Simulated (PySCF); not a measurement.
Geometry (Å), X unknown:
```
atom      x      y      z
  X1   1.11   1.20  -0.06
  H2   2.66   1.51  -0.17
  H3   1.28   2.77  -0.11
  C4  -0.87   1.40   0.05
  N5  -2.02   1.62   0.10
  C6  -3.38   1.95   0.15
  H7  -3.68   2.18   1.19
  H8  -3.99   1.11  -0.21
  H9  -3.58   2.83  -0.48
 C10   1.47  -0.76  -0.04
 N11   1.78  -1.89  -0.06
 C12   2.21  -3.22  -0.07
 H13   2.84  -3.41  -0.95
 H14   1.34  -3.90  -0.12
 H15   2.78  -3.45   0.84
```

Total charge 0, multiplicity 1, PBE0-D3(BJ)/def2-SVP geometry.

GIAO shieldings of the other atoms, PBE0, x2c-TZVPall-2c with free s on X and pcSseg-1 elsewhere, two-component X2C with screened spin–orbit coupling, gas phase (PySCF).

| atoms | spin-free (ppm) | with spin–orbit (ppm) |
| --- | --- | --- |
| N5/N11 | 84.2 | 83.5 |
| C4/C10 | 15.9 | 18.2 |
| C6/C12 | 157.5 | 157.9 |
| H2/H3 | 33.01 | 35.97 |
| H7/H8/H9/H13/H14/H15 | 27.98 | 28.03 |

The difference holds spin–orbit coupling.

Q: What is X, and roughly what is its own shielding with spin–orbit coupling?

A: X is palladium (Pd); σ = 1942 ppm at X1. The compound is cis-PdH2(CNMe)2, C₄H₈N₂Pd.

Time and hardware: of two timed runs behind this (inputs of 15 atoms), the shorter took 63 s of wall time and the longer 3.4 min, on one thread of Intel Xeon Platinum 8488C. The hosts were shared with other jobs.
